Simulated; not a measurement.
Values are calculated unless marked as measured or tabulated.
Coherent X-ray form factor from a spherical all-electron density. Code: a radial shooting solver on a logarithmic mesh with Libxc functionals. Model: Dirac Kohn-Sham, PBE, spin-unpolarised, spherical densities, finite nucleus; Fermi nuclear charge, rms radius of each element as measured or else 0.836 A^(1/3) + 0.57 fm.

sin(theta)/lambda (1/angstrom),f0 (electrons)
0.05,96.787
0.1,93.602
0.15,89.301
0.2,84.533
0.25,79.682
0.3,74.996
0.4,66.620
0.5,59.733
0.6,54.082
0.8,45.326
1,38.811
1.25,32.568
1.5,27.542
2,20.035

The species is in the configuration that NIST lists as its ground one. Which atom or ion scatters so?

Answer. The einsteinium ion Es+, [Rn] 5f11 7s1. Extrapolating in s^2 from the first two rows gives f0(0) = 97.8, near the electron count 98; among species with that count, the fall with angle is slower the higher Z, and the table is that of Z = 99; from so few rows the species is fixed only to a neighbour or two.

Timing: the run behind this took 0.27 s of wall time on one thread of Arm Neoverse N1. The host was shared, so the time is rough.
